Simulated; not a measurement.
Results of a calculation; reference values are marked as such.
Species: Hs4+. Configuration: [Rn] 5f14 6d4. Code: a radial shooting solver on a logarithmic mesh with Libxc functionals. Model: scalar-relativistic Kohn-Sham, PBEsol, spin-polarised, spherical densities, finite nucleus; open shells are filled with parallel spins first (spin-orbit coupling, left out, can overturn this in heavy ions); Fermi nuclear charge, rms radius 5.97 fm (estimated from 0.836 A^(1/3) + 0.57 fm).

Radial electron density D(r) = 4 pi r^2 rho(r):

r (bohr),D(r) (e/bohr),spin D(r)
0.0008551,46.14,-0.000243
0.0009954,54.14,-0.000282
0.001168,63.66,-0.000328
0.00136,73.75,-0.000375
0.001583,84.79,-0.000424
0.001843,96.64,-0.000475
0.002146,109.1,-0.000525
0.002498,121.7,-0.000574
0.002908,134.0,-0.000618
0.003385,145.4,-0.000657
0.003941,155.1,-0.000690
0.004588,162.3,-0.000721
0.005384,166.5,-0.000760
0.006268,166.7,-0.000817
0.007297,163.3,-0.000914
0.008495,157.1,-0.00107
0.009889,149.7,-0.00130
0.01151,143.5,-0.00158
0.0134,141.4,-0.00179
0.0156,146.2,-0.00164
0.01816,158.9,-0.000557
0.02115,178.4,0.00244
0.02462,200.2,0.00886
0.02889,218.2,0.0214
0.03363,223.5,0.0410
0.03915,214.9,0.0688
0.04558,196.8,0.103
0.05306,180.5,0.138
0.06177,177.9,0.163
0.07191,192.3,0.161
0.08372,213.2,0.124
0.09746,221.4,0.0569
0.1135,205.0,-0.00794
0.1331,171.5,-0.0189
0.155,149.8,0.0587
0.1804,152.9,0.189
0.2101,167.8,0.270
0.2446,166.4,0.213
0.2847,136.9,0.0598
0.3314,96.70,-0.00243
0.3858,71.06,0.178
0.4492,66.11,0.490
0.5229,67.98,0.603
0.6088,63.20,0.335
0.7144,50.42,-0.0700
0.8317,37.54,-0.0358
0.9682,27.73,0.674
1.127,20.55,1.81
1.312,14.65,2.79
1.528,9.633,3.15
1.778,5.739,2.80
2.07,3.072,2.00
2.41,1.453,1.15
2.806,0.5887,0.523
3.293,0.1845,0.175
3.833,0.04762,0.0467
4.462,0.008977,0.00892
5.195,0.001154,0.00115

D(r) has 5 maxima, at r = 0.00588, 0.0331, 0.0951, 0.226, 0.519 bohr, and minima at 0.0131, 0.0584, 0.164, 0.439 bohr, inside which lie 1.78, 10.54, 30.35, 63.00 electrons.

Cost: the calculation behind this needed 0.51 s on one thread (processor not recorded).
